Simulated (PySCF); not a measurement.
## Radial density of At+ (astatine, charge +1)

UHF, [Xe] 4f14 5d10 6s1 6p5, high-spin 3P determinant (an excited configuration). Computed with PySCF 2.14 in aug-cc-pwCVTZ-DK3, with the spin-free X2C one-electron Hamiltonian (Gaussian nucleus).

```
r (bohr)  4πr²ρ (e/bohr)  4πr²(ρα − ρβ)
  0.0145           111.5         0.0086
  0.0244           112.1         0.0216
  0.0411           159.5         0.0349
  0.0691           135.9        -0.0146
   0.116           148.9         0.0621
   0.196           103.5         0.0001
   0.329           106.1         0.0861
   0.553           44.30         0.2169
   0.931           25.04        -0.0795
    1.57           7.098         1.1881
    2.63           2.567         0.7265
    4.43          0.2352        -0.0023
    7.45        0.001538        -0.0005
```

Densities and radii are taken from the X2C orbitals without a picture-change correction, which distorts them close to the nucleus.

Spin-orbit coupling, absent here, splits the open shell strongly.

(1) Where is the radial spin density 4πr²(ρα − ρβ) most negative, and why is it negative at all?

Answers

(1) Around r = 0.931 bohr, down to -0.0795 e/bohr: exchange with the open shell polarises the paired shells in an unrestricted calculation.
